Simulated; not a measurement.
A set of 12 reactions (ligand exchange), with CCSD(T)/CBS values in kJ/mol:

| reaction | ΔE |
| --- | --- |
| `N[Si](Cl)(Cl)Cl` + NH₃ → `N[Si](N)(Cl)Cl` + HCl | 20.5 |
| `B[SiH2]Cl` + H–F → `B[SiH2]F` + HCl | -30.0 |
| `C#CBF` + `C#C[SeH]` → `C#C[Se]BF` + `C#C` | -24.5 |
| `[CH3][SnH]([AlH2])[SiH3]` + `C1[SiH2][AsH]1` → `[SiH3][As]1C[SiH2]1` + `[CH3][SnH2][AlH2]` | -6.1 |
| `[SH][GeH3]` + `[SiH3][SeH]` → `[SiH3][Se][GeH3]` + H₂S | -21.7 |
| `N[SiH2]S[SiH](N)Cl` + `N[SiH](O)O` → `N[SiH2]O[SiH](N)O` + `N[SiH](S)Cl` | -51.9 |
| `BO[SiH2]SC` + `C[NH][ZnH]` → `B[N](C)[ZnH]` + `CS[SiH2]O` | -29.7 |
| `C[SiH](N)BF` + HBr → `C[SiH](N)Br` + `BF` | -152.8 |
| `C[SiH](N)BF` + `OBO` → `OBOBF` + `C[SiH2]N` | -158.9 |
| `C[SiH2]OC(F)F` + `B[SeH]` → `B[Se][SiH2]C` + `OC(F)F` | 23.4 |
| `[SiH3]N1BC1` + `[NH2][GeH3]` → `[SiH3][NH][GeH3]` + `B1CN1` | 15.7 |
| `C[O][Mg][F]` + `O[SiH3]` → `[F][Mg][O][SiH3]` + CH₃OH | -39.0 |

Program: an electronic-structure code. Geometries: PBE0-D4/def2-TZVP. ΔE: electronic, gas phase. CBS: MP2 limit from def2 TZ/QZ plus the TZ coupled-cluster correction, frozen cores. This one scheme is used for every species. DFT in def2-TZVPP. B3LYP here is the variant with VWN-RPA as its local correlation; programs differ in this. def2 core potentials past Kr. For As, Br, Ge, Mg, Se, Sn outer-core shells are correlated without core-valence functions, which leaves a few kJ/mol of doubt a bond. Scalar relativity is left out up to krypton. Each species was taken in one conformer, which may not be the lowest.

(1) Give the mean, mean absolute and largest difference (level minus CCSD(T)/CBS, kJ/mol) for: PBE-D4, r2SCAN-D4, PBE0-D4, ωB97X-V, PBE, r2SCAN, B3LYP, HF/def2-TZVPP, MP2/def2-TZVPP, CCSD(T)/def2-TZVPP, MP2/def2-QZVPP, HF/CBS(def2), MP2/CBS(def2), CCSD/CBS(def2). (Estimate.)

The largest T1 diagnostic in the set is 0.016, for `B[N](C)[ZnH]` (customary mark 0.02).

CCSD(T)/CBS is a level of theory with its own doubt, and the functionals carry their triple-zeta basis error, so these figures describe this set and don't rank the functionals.

Answers

(1) The program gave:
```tsv
level	mean	mean absolute	largest
PBE-D4	4.1	6.6	14.2
r2SCAN-D4	1.2	2.4	3.6
PBE0-D4	2.4	4.5	9.8
ωB97X-V	1.6	2.9	4.9
PBE	4.5	6.7	15.5
r2SCAN	1.2	2.6	4.4
B3LYP	2.4	6.2	10.9
HF/def2-TZVPP	-1.1	11.0	-22.1
MP2/def2-TZVPP	-1.5	2.8	-8.4
CCSD(T)/def2-TZVPP	-0.1	2.2	5.3
MP2/def2-QZVPP	-1.5	3.4	-11.4
HF/CBS(def2)	-1.3	12.0	-23.8
MP2/CBS(def2)	-1.4	4.3	-13.7
CCSD/CBS(def2)	0.0	1.7	-3.7
```

Wall-clock times of runs on species here (2 to 14 atoms): PBE-D4/def2-TZVPP single point (46 runs), 0.2 to 16 s each on 2 to 4 threads, plus one NVIDIA H100 GPU for 2 of the runs; wB97X-V/def2-TZVPP single point (46 runs), 0.4 to 21 s each on 2 to 4 threads, plus one NVIDIA H100 GPU for 2 of the runs; MP2/def2-QZVPP single point (32 runs), 3.5 to 61 s each on 2 to 4 threads, plus one NVIDIA H100 GPU for 2 of the runs; PBE0-D4/def2-TZVP vibrational analysis (38 runs), 1.2 s to 4.5 min each on 2 to 4 threads. They ran on various AMD EPYC, Arm Neoverse and Intel Xeon processors (where recorded). Some hosts and some GPUs were shared, and the program was a development build.
